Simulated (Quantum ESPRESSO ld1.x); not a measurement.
The run below uses ld1.x (Quantum ESPRESSO 7.5).

```
 &input
    zed=101.0,
    iswitch=1,
    rel=2,
    dft='RXC-VWN',
    config='[Ar] 3d10 4s2 4p3',
    rel_dist='energy',
    lsmall=.true.,
    prefix='ld1',
    max_out_wfc=37,
    file_charge='ld1.rho',
 /
```

Command: `OMP_NUM_THREADS=1 ld1.x < ld1.in > ld1.out`

Output (excerpt):

```
     Program LD1 v.7.5 starts

     --------------------------- All-electron run ----------------------------

     dirac relativistic calculation

     atomic number is101.00
     dft =RXC-VWN   lsd =0 sic =0 latt =0  beta=0.20 tr2=1.0E-14
     Exchange-correlation= RXC-VWN
                           (   3   2   0   0   0   0   0)
     mesh =2153 r(mesh) =  99.57185 a.u. xmin = -8.00 dx = 0.00800
     1 Ry =  13.60569312 eV, c = 137.03599908

     n l j   nl                  e(Ry)          e(Ha)          e(eV)
     Spin orbit split results
     1 0 0.5 1S 1( 2.00)    -10985.8189     -5492.9094   -149469.6800
     2 0 0.5 2S 1( 2.00)     -2390.1243     -1195.0621    -32519.2972
     2 1 0.5 2P 1( 2.00)     -2322.0708     -1161.0354    -31593.3820
     2 1 1.5 2P 1( 4.00)     -1875.0021      -937.5010    -25510.7029
     3 0 0.5 3S 1( 2.00)      -845.3153      -422.6576    -11501.1001
     3 1 0.5 3P 1( 2.00)      -815.9521      -407.9760    -11101.5935
     3 1 1.5 3P 1( 4.00)      -705.9996      -352.9998     -9605.6144
     3 2 1.5 3D 1( 4.00)      -664.0474      -332.0237     -9034.8254
     3 2 2.5 3D 1( 6.00)      -642.5943      -321.2972     -8742.9410
     4 0 0.5 4S 1( 2.00)      -414.0797      -207.0399     -5633.8414
     4 1 0.5 4P 1( 2.00)      -401.0603      -200.5302     -5456.7036
     4 1 1.5 4P 1( 1.00)      -362.3531      -181.1766     -4930.0653
     Averaged results
     1 0     1S 1( 2.00)    -10985.8189     -5492.9094   -149469.6800
     2 0     2S 1( 2.00)     -2390.1243     -1195.0621    -32519.2972
     2 1     2P 1( 6.00)     -2024.0250     -1012.0125    -27538.2626
     3 0     3S 1( 2.00)      -845.3153      -422.6576    -11501.1001
     3 1     3P 1( 6.00)      -742.6504      -371.3252    -10104.2741
     3 2     3D 1(10.00)      -651.1756      -325.5878     -8859.6948
     4 0     4S 1( 2.00)      -414.0797      -207.0399     -5633.8414
     4 1     4P 1( 3.00)      -375.2555      -187.6278     -5105.6114

     final scf error:  4.2E-15 reached in  22 iterations

     Etot =  -63150.924258 Ry,  -31575.462129 Ha, -859212.095884 eV

     Ekin =   84450.040548 Ry,   42225.020274 Ha, 1149001.335915 eV
     Encl = -156760.442779 Ry,  -78380.221390 Ha,-2132834.478278 eV
     Eh   =    9719.462954 Ry,    4859.731477 Ha,  132240.030278 eV
     Exc  =    -559.984981 Ry,    -279.992490 Ha,   -7618.983799 eV

     normalization and overlap integrals

     s(1S/1S) =  1.000000  <r> =   0.0118  <r2> =    0.0002  r(max) =   0.0068
     s(2S/2S) =  1.000000  <r> =   0.0487  <r2> =    0.0029  r(max) =   0.0418
     s(2P/2P) =  1.000000  <r> =   0.0389  <r2> =    0.0019  r(max) =   0.0299
     s(2P/2P) =  1.000000  <r> =   0.0503  <r2> =    0.0031  r(max) =   0.0392
     s(3S/3S) =  1.000000  <r> =   0.1257  <r2> =    0.0182  r(max) =   0.1182
     s(3P/3P) =  1.000000  <r> =   0.1173  <r2> =    0.0162  r(max) =   0.1091
     s(3P/3P) =  1.000000  <r> =   0.1364  <r2> =    0.0216  r(max) =   0.1281
     s(3D/3D) =  1.000000  <r> =   0.1166  <r2> =    0.0159  r(max) =   0.0976
     s(3D/3D) =  1.000000  <r> =   0.1221  <r2> =    0.0173  r(max) =   0.1024
     s(4S/4S) =  1.000000  <r> =   0.2497  <r2> =    0.0705  r(max) =   0.2488
     s(4P/4P) =  1.000000  <r> =   0.2441  <r2> =    0.0679  r(max) =   0.2429
     s(4P/4P) =  1.000000  <r> =   0.2711  <r2> =    0.0835  r(max) =   0.2717

     ------------------------ End of All-electron run ------------------------
```

Run on one thread of a shared host, so times are rough (Intel(R) Xeon(R) Processor @ 2.60GHz): 0.62 s of CPU time, 0.64 s wall, 22 iterations on 2153 mesh points.
